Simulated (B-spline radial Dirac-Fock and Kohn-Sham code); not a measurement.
## Energy-loss ionisation edge Q1 (7s) of Og

System: the free oganesson atom, [Rn] 5f14 6d10 7s2 7p6 (predicted ground configuration). The computed values come from a radial finite-basis atomic code: the first Born approximation with generalised oscillator strengths from a Dirac-Hartree-Slater potential (longitudinal and transverse terms; continuum final states only, so no white lines or fine structure). The edge is taken at 30.85 eV (orbital energy of the model).

Partial cross sections σ(β, Δ) in barn, integrated over a window Δ above the edge and up to the collection semi-angle β, for parallel illumination:

| E₀ (kV) | β (mrad) | Δ = 25 eV | Δ = 50 eV | Δ = 100 eV | Δ = 200 eV | Δ = 300 eV |
| --- | --- | --- | --- | --- | --- | --- |
| 60 | 10 | 110000 | 127000 | 133000 | 135000 | 135000 |
| 60 | 50 | ? | ? | ? | ? | ? |
| 60 | 100 | 178000 | 219000 | 245000 | 260000 | 265000 |
| 80 | 5 | 67900 | 77700 | 81500 | 82600 | 82700 |
| 80 | 10 | 97300 | 112000 | 118000 | 120000 | 120000 |
| 100 | 5 | 62100 | 71200 | 74800 | 75900 | 76000 |
| 100 | 20 | 116000 | 139000 | 150000 | 154000 | 154000 |
| 100 | 50 | 122000 | 150000 | 167000 | 177000 | 180000 |
| 100 | 100 | 122000 | 150000 | 167000 | 178000 | 181000 |
| 120 | 20 | 104000 | 126000 | 137000 | 140000 | 140000 |
| 120 | 100 | 107000 | 132000 | 148000 | 157000 | 159000 |
| 200 | 10 | 69400 | 81600 | 86900 | 88400 | 88700 |
| 200 | 20 | 78300 | 95400 | 105000 | 109000 | 110000 |
| 300 | 100 | 64800 | 79500 | 88700 | 93900 | 95500 |

Q: Give the row for 60 kV and 50 mrad.

A: 178000 b for 25 eV, 219000 b for 50 eV, 244000 b for 100 eV, 256000 b for 200 eV, 258000 b for 300 eV.
